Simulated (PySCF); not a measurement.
CH3Cl2NSi2, SMILES Cl[Si]1(Cl)C=N[SiH2]1. Heavy atoms are numbered as in [Cl:1][Si:2]1([Cl:3])[CH:4]=[N:5][SiH2:6]1. Hydrogens are named by the atom that carries them.

The structure is a stationary point at r2SCAN-D4/def2-SVP. The structure was generated by enumeration, and PubChem lists no compound with its InChIKey, so it may never have been made.

The numbers are results of PySCF with PBE/def2-TZVP, not measurements.

ESP charges are fitted to the potential on shells at 1.4 to 2.0 van der Waals radii. Atomic charges (e), one atom of each kind:

```json
[
 {"atom": "Cl1", "Löwdin": "0.24", "meta-Löwdin": "-0.26", "ESP fit": "-0.06"},
 {"atom": "Si2", "Löwdin": "-0.44", "meta-Löwdin": "0.62", "ESP fit": "-0.08"},
 {"atom": "C4 (CH)", "Löwdin": "-0.32", "meta-Löwdin": "-0.16", "ESP fit": "0.23"},
 {"atom": "N5", "Löwdin": "0.02", "meta-Löwdin": "-0.39", "ESP fit": "-0.44"},
 {"atom": "Si6 (SiH2)", "Löwdin": "0.19", "meta-Löwdin": "0.44", "ESP fit": "0.43"},
 {"atom": "H on C4", "Löwdin": "0.12", "meta-Löwdin": "0.13", "ESP fit": "0.08"},
 {"atom": "H on Si6", "Löwdin": "-0.02", "meta-Löwdin": "-0.06", "ESP fit": "-0.05"}
]
```

**Question.** Give the Mayer and Wiberg (Löwdin basis) orders of the bonds. (Estimate from the structure and the level; the computed values follow.)

**Answer.** 
```
bond     Mayer  Wiberg
-------  -----  ------
Cl1–Si2   1.16    1.83
Si2–Cl3   1.16    1.83
Si2–C4    0.87    1.08
C4–N5     1.86    2.30
Si2–Si6   0.90    1.01
N5–Si6    1.01    1.19
```
